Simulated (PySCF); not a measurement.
Choosing a molecule for a target property.

Species are written as SMILES; each is one conformer at its optimised geometry, gas phase (atoms past krypton carry core potentials, spin–orbit coupling is left out). Electronic properties by PySCF.

The conformers computed, where there is a choice (atom-mapped SMILES and torsion angles):
- `[CH3:1][C:2](=[O:3])[CH2:4][C:5]#[N:6]`: C1–C2–C4–C5 -25°
- `[NH2:1][c:2]1[cH:3][cH:4][o:5][cH:6]1`: H–N1–C2–C3 -162°, H–N1–C2–C3 -35°
- `[Cl:1][C:2]([Cl:3])([Cl:4])[C:5]1=[CH:6][CH2:7][CH:8]=[CH:9]1`: Cl1–C2–C5–C6 -120°
- `[CH3:1][CH2:2][O:3][CH2:4][CH2:5][Cl:6]`: C1–C2–O3–C4 73°, C2–O3–C4–C5 170°, O3–C4–C5–Cl6 178°
- `[CH:1]#[C:2][C:3](=[O:4])[NH:5][CH3:6]`: C2–C3–N5–C6 180°

The conformers of `NC[SiH]1OCCO1` aren't listed.

Question: Wanted: vertical ionisation energy above 11 eV (ΔSCF CAM-B3LYP/def2-SVPD) and smallest rotational constant below 2.6 GHz (PBE0-D3(BJ)/def2-SVP), at PBE0-D3(BJ)/def2-SVP geometries. Which candidate meets both?
A. `CC1=NC=CO1`
B. `C[C@@]1(C#N)CO1`
C. `CC(=O)CC#N`
D. `Cc1cnoc1`

Answer: B. Computed values:
| species | vertical ionisation energy | smallest rotational constant |
| --- | --- | --- |
| CC1=NC=CO1 | 9.26 eV | 2.708 GHz |
| Cc1cnoc1 | 9.76 eV | 2.539 GHz |
| CC(=O)CC#N | 10.47 eV | 1.897 GHz |
| C[C@@]1(C#N)CO1 | 11.27 eV | 2.486 GHz |

Question: Wanted: HOMO–LUMO gap above 9 eV (CAM-B3LYP/def2-SVPD) and HOMO energy above -8.6 eV (CAM-B3LYP/def2-SVPD), at PBE0-D3(BJ)/def2-SVP geometries. Which candidate meets both?
A. `Nc1ccoc1`
B. `[NH2][Mo]([NH2])(=[O])=[O]`
C. `Cc1cnoc1`
D. `C[C@@]1(C#N)CO1`
E. `NC[SiH]1OCCO1`
F. `ClC(Cl)(Cl)C1=CCC=C1`

Answer: E. Computed values:
```csv
species,HOMO–LUMO gap,HOMO energy
ClC(Cl)(Cl)C1=CCC=C1,8.12 eV,-8.24 eV
[NH2][Mo]([NH2])(=[O])=[O],8.33 eV,-9.14 eV
Nc1ccoc1,8.51 eV,-7.15 eV
Cc1cnoc1,9.54 eV,-8.85 eV
NC[SiH]1OCCO1,9.67 eV,-8.45 eV
C[C@@]1(C#N)CO1,11.35 eV,-10.33 eV
```

Question: Wanted: dipole moment between 2 D and 3.8 D (CAM-B3LYP/def2-SVPD) and electronic spatial extent ⟨r²⟩ about the centre of nuclear charge above 1500 bohr² (CAM-B3LYP/def2-SVPD), at PBE0-D3(BJ)/def2-SVP geometries. Which candidate meets both?
A. `Cc1cnoc1`
B. `CCOCCCl`
C. `C#CC(=O)NC`
D. `ClC(Cl)(Cl)C1=CCC=C1`
E. `CC(=O)CC#N`
F. `NC1=COC=C1`

Answer: D. Computed values:
| species | dipole moment | electronic spatial extent ⟨r²⟩ about the centre of nuclear charge |
| --- | --- | --- |
| CC(=O)CC#N | 1.59 D | 613 bohr² |
| NC1=COC=C1 | 1.79 D | 485 bohr² |
| CCOCCCl | 2.16 D | 1198 bohr² |
| ClC(Cl)(Cl)C1=CCC=C1 | 2.81 D | 1786 bohr² |
| Cc1cnoc1 | 3.51 D | 496 bohr² |
| C#CC(=O)NC | 4.04 D | 629 bohr² |

Question: Wanted: lowest singlet excitation below 5 eV (TDDFT CAM-B3LYP/def2-SVPD) and static isotropic polarisability below 100 au (CAM-B3LYP/def2-SVPD), at PBE0-D3(BJ)/def2-SVP geometries. Which candidate meets both?
A. `C[O][Ta](=[S])([O]C)[O]C`
B. `c1c(N)cco1`
C. `CCOCCCl`
D. `ClC(Cl)(Cl)C1=CCC=C1`
E. `Cc1cnoc1`
F. `NC[SiH]1OCCO1`
G. `[NH2][Mo]([NH2])(=[O])=[O]`

Answer: G. Computed values:
```
                   species  lowest singlet excitation  static isotropic polarisability
[NH2][Mo]([NH2])(=[O])=[O]                    4.51 eV                          63.3 au
  C[O][Ta](=[S])([O]C)[O]C                    4.62 eV                         116.1 au
      ClC(Cl)(Cl)C1=CCC=C1                    5.18 eV                         109.0 au
                c1c(N)cco1                    5.41 eV                          56.5 au
             NC[SiH]1OCCO1                    6.25 eV                          73.0 au
                  Cc1cnoc1                    6.39 eV                          54.3 au
                   CCOCCCl                    7.38 eV                          70.0 au
```

Wall-clock times: PBE0-D3(BJ)/def2-SVP geometry optimisation (4 runs, 11 atoms), 15 to 33 s each; TDDFT CAM-B3LYP/def2-SVPD (11 runs, 9 to 17 atoms), 31 s to 2.8 min each. They ran on one thread of various AMD EPYC, Arm Neoverse and Intel Xeon processors (where recorded). This isn't a like-for-like benchmark. Some hosts were shared with other jobs, which can slow a run.
